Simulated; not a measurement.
Si₄C₃, relaxed as a singlet with RKS r2SCAN-D4/def2-SVP, starting from the GFN2-xTB geometry. Force threshold 0.02 eV/Å.

The restricted singlet is unstable towards broken spin symmetry in Hartree–Fock (as tested in another run); at r2SCAN-D4/def2-SVP this wasn't settled. Another isomer (singlet) lies 1.90 eV lower at PBE0-D4/def2-TZVP; other spin states weren't run for this one.

Start:

Cartesian coordinates in Å:
```
Si -1.0934 -1.8013 -0.6856
Si 1.1448 1.2673 2.1964
Si 0.9165 1.7375 0.0394
Si -0.0006 0.7107 -1.7300
C 0.2258 -0.2408 1.6060
C -0.8611 -0.7519 -2.1747
C -0.3320 -0.9215 0.7484
```

Q: Estimate the energy that the relaxation releases and the steps that it takes.

A: 42.2 kcal/mol, in 35 steps; 70 s on 4 threads of Arm Neoverse V1 on a shared host. No frequencies were taken in this run, so the end may be a saddle point.

Q: Does the start keep its bonding?

A: Bonds lost: Si3–Si4 (atoms count from 1). Bonds formed: Si3–C5, Si3–C7 (atoms count from 1).

Q: Predict the relaxed structure.

A: 
```xyz
7

Si   -0.0280   -0.6530   -0.9638
Si    0.8981    0.5448    3.5057
Si    1.2430    1.4843    1.2656
Si   -1.5225   -0.8506   -3.9747
C     0.2806   -0.0254    1.9655
C    -0.8824   -0.5823   -2.4322
C     0.0113    0.0823    0.6338
```
Bond lengths: 6 × C–Si 1.69 to 1.97 Å; 1 × Si–Si 2.45 Å; 1 × C–C 1.36 Å.
